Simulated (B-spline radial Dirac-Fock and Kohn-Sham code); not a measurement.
**Auger decay of the M3 hole in Md²⁺**

System: the Md²⁺ ion, configuration 1s2 2s2 2p6 3s2 3p6 3d10 4s2 4p6 4d10 4f14 5s2 5p6 5d10 5f13 6s2 6p6, inside a Watson sphere of charge -2 and radius 3 Å (a model of the Madelung potential; inside it an electron's potential energy is raised by 9.6 eV).

Input file task.json (cfg lists n, l and occupation; rrms is the nuclear radius in fm):

```json
{"items": [{
  "Z": 101,
  "q": 2,
  "cfg": [[1, 0, 2], [2, 0, 2], [2, 1, 6], [3, 0, 2], [3, 1, 6], [3, 2, 10], [4, 0, 2], [4, 1, 6], [4, 2, 10], [4, 3, 14], [5, 0, 2], [5, 1, 6], [5, 2, 10], [5, 3, 13], [6, 0, 2], [6, 1, 6]],
  "A": 258,
  "rrms": 5.8921,
  "watson": [-2, 3.0],
  "do": ["binding", "quiet", "decay"],
  "holes": ["K", "L1", "L2", "L3", "M1", "M2", "M3", "M4", "M5", "N1", "N2", "N3", "N4", "N5", "N6", "N7"]
}]}
```

Command: `python xray_run.py task.json out`

The computed values come from a B-spline atomic structure program: independent-particle rates on relativistic LDA orbitals of the hole state (multipoles up to L = 3, Coulomb Auger matrix elements, transition energies from Dirac-Fock). Kinetic energies are configuration averages from the vacuum level; the two-hole energies are estimated from single-hole states.

| transition | kinetic energy (eV) | width (meV) | share (%) |
| --- | --- | --- | --- |
| M3-M5N6 | – | 3010 | 24.9 |
| M3-M5N7 | – | 3650 | 30.1 |
| M3-M4O3 | 349.5 | 151 | 1.2 |
| M3-M5O1 | 431.4 | 354 | 2.9 |
| M3-M5O2 | 517.7 | 393 | 3.2 |
| M3-M5O3 | 622.4 | 348 | 2.9 |
| M3-M5O4 | 750.3 | 120 | 1.0 |
| M3-M5O5 | 766.5 | 182 | 1.5 |
| M3-M5P1 | 851.7 | 67.2 | 0.6 |
| M3-M5P2 | 880.3 | 62.4 | 0.5 |
| M3-M5O6 | 909.9 | 199 | 1.6 |
| M3-M5O7 | 912.5 | 222 | 1.8 |
| M3-N1N3 | 2059.9 | 92.8 | 0.8 |
| M3-N2N3 | 2258.6 | 122 | 1.0 |
| M3-N3N3 | 2657.6 | 145 | 1.2 |
| M3-N1N7 | – | 70.0 | 0.6 |
| M3-N3N4 | 2976.1 | 222 | 1.8 |
| M3-N3N5 | 3050.1 | 283 | 2.3 |
| M3-N2N7 | – | 78.4 | 0.6 |
| M3-N3N6 | – | 223 | 1.8 |
| M3-N3N7 | – | 253 | 2.1 |
| M3-N4N7 | – | 73.2 | 0.6 |
| M3-N6N7 | – | 272 | 2.2 |
| M3-N7N7 | – | 108 | 0.9 |

A dash stands for an energy that rests on an unreliable hole state.

Coster-Kronig rates are the weakest part of this model and often come out 1.5 to 2.5 times too large. The listed channels hold 88 % of the non-radiative rate. Summed by principal shells, of 12.1 eV in all: MMN 55.4 %, MNN 18.4 %, MMO 18.1 %, MNO 5.4 %, MMP 1.8 %, MOO 0.4 %.
